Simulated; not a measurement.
A set of 12 reactions (redistribution), with CCSD(T)/CBS values in kJ/mol:

```csv
reaction,ΔE
`[CH3][Ge]([NH2])([F])[F]` + `BNCC` → `[CH3][GeH]([F])[F]` + `BNCCN`,98.5
`[SiH3][BH][GeH2][Cl]` + `CC[SiH](O)F` → `O[SiH](F)C[SiH3]` + `C[BH][GeH2][Cl]`,-82.5
`N[SiH2]N[SiH2]Cl` + `O[SiH](O)S[SiH3]` → `N[SiH2]S[SiH3]` + `O[SiH](O)N[SiH2]Cl`,-7.0
`[CH3][AlH][O][SiH2]C` + `BC(O)O` → `C[SiH2]C(O)O` + `B[O][AlH][CH3]`,-10.8
`[AlH2][SiH]([SiH3])[SiH3]` + `O=CN[SiH3]` → `O=C[SiH]([SiH3])[SiH3]` + `[AlH2][NH][SiH3]`,-23.2
`ClB1N[SiH2]1` + `[F][SnH2][I]` → `FB1N[SiH2]1` + `[Cl][SnH2][I]`,-70.9
`C=[CH][SnH2][Br]` + `C=C[Si](C)(N)O` → `C=[CH][SnH2][CH]=C` + `C[Si](N)(O)Br`,19.0
`[AlH2][SiH]([SiH3])[SiH3]` + `CC(C)[SiH2]Cl` → `C[CH]([AlH2])[SiH2]Cl` + `C[SiH]([SiH3])[SiH3]`,-35.8
`C=C[SiH](Cl)N[SiH2]Cl` + `Cl[Si](Cl)(Cl)Br` → `C=C[SiH](Cl)Br` + `Cl[SiH2]N[Si](Cl)(Cl)Cl`,-15.6
`[NH2][In]([F])[SH]` + `Cl[SiH2]BBr` → `[NH2][In]([SH])[Br]` + `FB[SiH2]Cl`,-116.3
`C=C[SiH](Cl)N[SiH2]Cl` + `F[SiH2]P` → `C=C[SiH](F)N[SiH2]Cl` + `P[SiH2]Cl`,-12.7
`CSB[SiH3]` + `CO[SiH2][S][GeH3]` → `CS[BH][GeH3]` + `CO[SiH2]S[SiH3]`,-27.0
```

Computed with an electronic-structure code on PBE0-D4/def2-TZVP structures; ΔE is electronic, products minus reactants. CCSD(T)/CBS is the MP2 limit (def2-TZVPP, def2-QZVPP) plus CCSD(T) − MP2 in def2-TZVPP, frozen cores. Functionals use def2-TZVPP. B3LYP here is the variant with VWN-RPA as its local correlation; programs differ in this. def2 core potentials past Kr. For Br, Ge, I, In, Sn outer-core shells are correlated without core-valence functions, which leaves a few kJ/mol of doubt a bond. Scalar relativity is left out up to krypton. One conformer a species, not always the lowest. Close contacts that the SMILES don't draw, and that count in the energies: O···B 1.66 Å in `BC(O)O`; Cl···Al 2.56 Å in `C[CH]([AlH2])[SiH2]Cl`.

Task: Give the mean, mean absolute and largest difference (level minus CCSD(T)/CBS, kJ/mol) for: PBE-D4, r2SCAN-D4, PBE0-D4, ωB97X-V, ωB97M-V, PBE, r2SCAN, B3LYP, HF/def2-TZVPP, MP2/def2-TZVPP, HF/def2-QZVPP, MP2/def2-QZVPP, SCS-MP2/def2-QZVPP, CCSD/CBS(def2). (Best estimate.)

Result: The calculation gave: 
```
             level  mean  mean absolute  largest
            PBE-D4   3.3            4.9     24.0
         r2SCAN-D4   1.3            3.3     14.6
           PBE0-D4   1.6            4.2     24.1
           ωB97X-V   0.4            2.6      8.7
           ωB97M-V  -2.3            3.0    -11.0
               PBE   3.5            5.3     23.9
            r2SCAN   1.3            3.3     14.7
             B3LYP   0.1            3.6     -7.2
     HF/def2-TZVPP  -2.8            9.5    -29.4
    MP2/def2-TZVPP  -0.8            3.1     -7.8
     HF/def2-QZVPP  -2.7            9.3    -28.1
    MP2/def2-QZVPP  -0.9            3.2     -8.5
SCS-MP2/def2-QZVPP  -0.7            2.2     -7.2
    CCSD/CBS(def2)  -0.6            1.6     -3.8
```

The largest T1 diagnostic in the set is 0.016, for `O=C[SiH]([SiH3])[SiH3]` (customary mark 0.02).

CCSD(T)/CBS is a level of theory with its own doubt, and the functionals carry their triple-zeta basis error, so these figures describe this set and don't rank the functionals.

Wall times of runs on species here (5 to 15 atoms): PBE-D4/def2-TZVPP single point (46 runs), 1.3 to 18 s each on 2 to 4 threads, plus one NVIDIA H100 GPU for 6 of the runs; r2SCAN-D4/def2-TZVPP single point (46 runs), 1.9 to 17 s each on 2 to 4 threads, plus one NVIDIA H100 GPU for 6 of the runs; wB97X-V/def2-TZVPP single point (46 runs), 3.1 to 27 s each on 2 to 4 threads, plus one NVIDIA H100 GPU for 6 of the runs; CCSD(T)/def2-QZVPP single point, 19 s on one NVIDIA H100 GPU, with 2 threads; PBE0-D4/def2-TZVP relaxation (46 runs), 8.5 s to 8.1 min each on 2 to 4 threads, plus one NVIDIA H100 GPU for 7 of the runs; CCSD(T)/def2-TZVPP single point (46 runs), 3.1 s to 8.9 min each on 2 to 4 threads, plus one NVIDIA H100 GPU for 8 of the runs. They ran on various AMD EPYC, Arm Neoverse and Intel Xeon processors (where recorded). Some hosts and some GPUs were shared, and the program was a development build.
